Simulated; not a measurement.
The structure below was handed to an optimiser as a first guess. GeCl(OH)3, start shape: tetrahedral.

```xyz
8

Ge    -0.1635     0.0000     0.3220
Cl    -0.1635     0.0000     2.6300
O      1.6596     0.0000    -0.3226
H      2.3392     0.0000     0.3696
O     -1.0751     1.5789    -0.3226
H     -0.7608     1.9136    -1.1770
O     -1.0751    -1.5789    -0.3226
H     -0.7608    -1.9136    -1.1770
```
Charge 0, spin multiplicity 1.

Level of theory: PBE0/def2-TZVP, restricted.

After 22 energy evaluations the energy has fallen by 34.8 kcal/mol and the intended bonds are there, in a shape that is tetrahedral. The end point (Cs): first-order saddle, 103i cm⁻¹. The lowest imaginary mode moves mainly H8, H6. The symmetry of the start probably held the run here.
Pushed off the saddle, the structure relaxes by a further 0.58 kcal/mol and now the bonds are those of the previous point, in a shape that is tetrahedral (now against before: another conformation, H–O–Ge–O torsions 60/66/72/169/175/179° against 50/122/171/172°). The end point (C1): minimum.

Final distances Ge1–Cl2 2.148 Å, Ge1–O3 1.747 Å, Ge1–O5 1.747 Å, Ge1–O7 1.746 Å; angles at Ge1 109, 109, 109, 109, 110, 110°.

Bonds are judged by distance (1.2 times the sum of covalent radii, 1.32 for bridging hydrogen, 1.5 where pieces are held stiffly; atoms across a flat four-ring of two O, N, S or halogen bridges, and doubly bridged s-block atoms, are not joined).
